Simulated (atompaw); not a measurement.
# Plane-wave convergence, PAW (atompaw) potential for Zr (Z = 40)

Zr (Z = 40), PAW, made with atompaw 4.2.0.5 (PBE, scalar-relativistic). Core [Ar] 3d10, reference 4s2 4p6 4d2 5s2 5p0. Waves: 4s (bound): rc 1.90 bohr; 5s (bound): rc 2.30 bohr; 4p (bound): rc 1.75 bohr; 5p (bound, empty): rc 2.80 bohr; 4d (bound): rc 2.80 bohr; 4d channel at 1.55 Ry: rc 2.80 bohr. Local part: bessel scheme, radius 2.18 bohr. Core correction: smooth core density matched at 2.00 bohr. Augmentation charge: sinc compensation charge, radius 2.10 bohr; PAW radius 2.80 bohr; waves and projectors: modrrkj vanderbiltortho.

The pseudo-atom Hamiltonian at the reference potential is diagonalised in spherical Bessel functions j_l(qr) that vanish at 20 bohr, with q² up to the cutoff. All-electron valence levels (Ry): 4s -4.0060, 5s -0.3263, 4p -2.3859, 5p -0.1080, 4d -0.2645.

Task: How do the lowest levels (Ry) of each channel move with the cutoff, and are there ghosts?

Result:

```json
{"cutoff (Ry)": "8", "s #1": "-3.9733", "s #2": "-0.3227", "s #3": "0.0014", "p #1": "-1.4950", "p #2": "-0.0940", "d #1": "-0.2560", "d #2": "0.0490", "f #1": "0.1010", "f #2": "0.2137", "Σ f·Δε (mRy)": "5435.2"}
{"cutoff (Ry)": "12", "s #1": "-4.0046", "s #2": "-0.3262", "s #3": "0.0010", "p #1": "-2.2718", "p #2": "-0.1077", "d #1": "-0.2640", "d #2": "0.0486", "f #1": "0.1010", "f #2": "0.2137", "Σ f·Δε (mRy)": "688.8"}
{"cutoff (Ry)": "15", "s #1": "-4.0049", "s #2": "-0.3262", "s #3": "0.0009", "p #1": "-2.3690", "p #2": "-0.1079", "d #1": "-0.2641", "d #2": "0.0486", "f #1": "0.1010", "f #2": "0.2137", "Σ f·Δε (mRy)": "104.6"}
{"cutoff (Ry)": "21", "s #1": "-4.0057", "s #2": "-0.3263", "s #3": "0.0009", "p #1": "-2.3849", "p #2": "-0.1080", "d #1": "-0.2645", "d #2": "0.0486", "f #1": "0.1010", "f #2": "0.2137", "Σ f·Δε (mRy)": "7.0"}
{"cutoff (Ry)": "25", "s #1": "-4.0059", "s #2": "-0.3263", "s #3": "0.0009", "p #1": "-2.3851", "p #2": "-0.1080", "d #1": "-0.2645", "d #2": "0.0486", "f #1": "0.1010", "f #2": "0.2137", "Σ f·Δε (mRy)": "5.1"}
{"cutoff (Ry)": "35", "s #1": "-4.0060", "s #2": "-0.3263", "s #3": "0.0009", "p #1": "-2.3857", "p #2": "-0.1080", "d #1": "-0.2645", "d #2": "0.0486", "f #1": "0.1010", "f #2": "0.2137", "Σ f·Δε (mRy)": "1.1"}
{"cutoff (Ry)": "40", "s #1": "-4.0060", "s #2": "-0.3263", "s #3": "0.0009", "p #1": "-2.3858", "p #2": "-0.1080", "d #1": "-0.2645", "d #2": "0.0486", "f #1": "0.1010", "f #2": "0.2137", "Σ f·Δε (mRy)": "0.5"}
{"cutoff (Ry)": "50", "s #1": "-4.0060", "s #2": "-0.3263", "s #3": "0.0009", "p #1": "-2.3859", "p #2": "-0.1080", "d #1": "-0.2645", "d #2": "0.0486", "f #1": "0.1010", "f #2": "0.2137", "Σ f·Δε (mRy)": "0.3"}
{"cutoff (Ry)": "400", "s #1": "-4.0060", "s #2": "-0.3263", "s #3": "0.0009", "p #1": "-2.3859", "p #2": "-0.1080", "d #1": "-0.2645", "d #2": "0.0486", "f #1": "0.1010", "f #2": "0.2137", "Σ f·Δε (mRy)": "0.0"}
```

Result: no extra level below or beside the all-electron valence levels (s, p, d, f tested); 10 mRy is reached at 21 Ry and 1 mRy at 40 Ry.

Timing: the atompaw run behind this took 9.9 s on one thread (processor not recorded).
